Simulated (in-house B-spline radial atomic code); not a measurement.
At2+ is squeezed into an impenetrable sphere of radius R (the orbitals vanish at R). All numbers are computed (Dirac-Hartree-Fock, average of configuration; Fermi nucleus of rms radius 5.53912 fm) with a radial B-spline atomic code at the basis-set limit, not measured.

Energies in eV above the free ion in [Xe] 4f14 5d10 6s2 6p3:

| R (bohr) | highest level (eV) | [Xe] 4f14 5d10 6s2 6p3 | [Xe] 4f14 5d10 6s2 6p2 6d1 | [Kr] 4d10 4f14 5s2 5p5 5d10 6s2 6p3 6d1 |
| --- | --- | --- | --- | --- |
| 7.89 | -26.1 | 0.002312 | 13.84 | 141.5 |
| 6.6 | -26.1 | 0.03732 | 14.26 | 141.8 |
| 4.62 | -25 | 1.982 | 19.34 | 146.5 |
| 3.98 | -22.8 | 6.749 | 27.17 | 154.4 |
| 3.37 | -17.2 | 21.83 | 47.74 | 176.4 |
| 2.94 | -7.91 | 51.41 | 84.04 | 216.3 |
| 2.64 | 4.55 | 96.44 | 136.1 | 274.4 |
| 2.02 | 74.3 | 409.1 | 472.9 | 653.1 |
| 1.67 | 188 | 1051 | 1136 | 1392 |
| 1.32 | 475 | 3082 | 3195 | 3644 |

(1) Does [Xe] 4f14 5d10 6s2 6p2 6d1 fall below [Xe] 4f14 5d10 6s2 6p3 under compression?

(2) Does [Kr] 4d10 4f14 5s2 5p5 5d10 6s2 6p3 6d1 fall below [Xe] 4f14 5d10 6s2 6p3 under compression?

The highest level is first positive in the row R = 2.64 bohr, pushed up by confinement above the zero of the free ion's potential. Each configuration is held fixed and needn't be the lowest in the sphere.

Results:

(1) No, it stays above over the whole range.

(2) No, it stays above over the whole range.

Cost: 31 timed runs behind this needed 0.73 to 1.7 s of wall time each (median 0.91 s), on one thread (processor not recorded).
